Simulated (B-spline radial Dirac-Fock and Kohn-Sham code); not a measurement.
# Binding energies of Md in different valence configurations

These are calculated numbers from a radial finite-basis atomic code; the model is Dirac-Fock (average of configuration) total-energy differences with a finite nucleus, the Breit interaction including its frequency dependence, and self-energy and vacuum-polarisation corrections. Electron correlation is not included.

Reference: the tabulated ground configuration [Rn] 5f13 7s2, with 2p1/2 27441.9 eV, 3d5/2 4622.7 eV, 4s 2033.9 eV, 4d5/2 1043.5 eV, 5p3/2 291.5 eV, 6p3/2 26.21 eV, Kα1 124166.3 eV, Kβ1 139959.3 eV, Lα1 16736.7 eV, Lβ2 20315.9 eV.

Shifts from the reference in eV.

| configuration | average energy | 2p1/2 | 3d5/2 | 4s | 4d5/2 | 5p3/2 | 6p3/2 | Kα1 | Kβ1 | Lα1 | Lβ2 |
| --- | --- | --- | --- | --- | --- | --- | --- | --- | --- | --- | --- |
| [Rn] 5f11 6d2 7s2 | +13.36 | +13.02 | +14.04 | +14.08 | +13.98 | +12.87 | +6.24 | -0.82 | -1.68 | -0.79 | -0.73 |
| [Rn] 5f13 6d2 | +6.72 | -1.37 | -1.35 | -1.38 | -1.33 | -1.42 | -1.08 | +0.13 | +0.10 | -0.04 | -0.05 |
| [Rn] 5f14 7s1 | +3.35 | -7.35 | -7.75 | -7.82 | -7.76 | -7.48 | -4.40 | +0.40 | +0.72 | +0.30 | +0.30 |
| [Rn] 5f13 7s1 7p1 | +2.30 | +1.72 | +1.72 | +1.70 | +1.72 | +1.72 | +1.62 | -0.01 | 0.00 | 0.00 | 0.00 |
| [Rn] 5f12 7s2 7p1 | +4.69 | +9.68 | +10.13 | +10.17 | +10.10 | +9.66 | +5.97 | -0.48 | -0.86 | -0.34 | -0.31 |
| [Rn] 5f13 6d1 7s1 | +3.13 | -0.86 | -0.84 | -0.87 | -0.83 | -0.88 | -0.68 | +0.06 | +0.04 | -0.02 | -0.03 |
| [Rn] 5f12 6d1 7s2 | +4.56 | +6.51 | +6.98 | +7.02 | +6.97 | +6.49 | +3.27 | -0.39 | -0.80 | -0.37 | -0.36 |
